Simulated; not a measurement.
Correlation energies from several functionals, in hartree. Species: Si2+ [Ne] 3s2; Pd [Kr] 4d10; Rn [Rn]; Lr3+ [Rn] 5f14; Zn [Ar] 3d10 4s2. All-electron calculation, non-relativistic Kohn-Sham, exchange-only LDA, spin-polarised, spherical densities, point nucleus. Program: a radial shooting solver on a logarithmic mesh with Libxc functionals. Every spin shell is full or empty, so the densities are truly spherical. Functionals are evaluated on that one density, not self-consistently.

| functional | Si2+ | Pd | Rn | Lr3+ | Zn |
|---|---|---|---|---|---|
| PW92 | -0.96657 | -4.3376 | -8.9884 | -10.977 | -2.6504 |
| VWN5 | -0.97120 | -4.3566 | -9.0240 | -11.020 | -2.6627 |
| PZ | -0.96434 | -4.3355 | -8.9989 | -10.992 | -2.6463 |
| Wigner | -0.62316 | -2.4549 | -4.6449 | -5.4639 | -1.5839 |
| Chachiyo | -0.94926 | -4.2783 | -8.8918 | -10.869 | -2.6094 |
| OP (B88) | -0.47839 | -2.2444 | -4.5770 | -5.5628 | -1.3739 |
| TPSS | -0.43663 | -2.4110 | -5.3168 | -6.6131 | -1.4027 |
| SCAN | -0.43748 | -2.4175 | -5.3452 | -6.6775 | -1.4241 |
| r2SCAN | -0.44127 | -2.4311 | -5.3653 | -6.6788 | -1.4330 |
| Tao-Mo | -0.39224 | -2.3244 | -5.2000 | -6.5007 | -1.3335 |

Timing: 5 timed runs behind this took 0.16 to 0.48 s of wall time each (median 0.3 s), on one thread (processor not recorded).
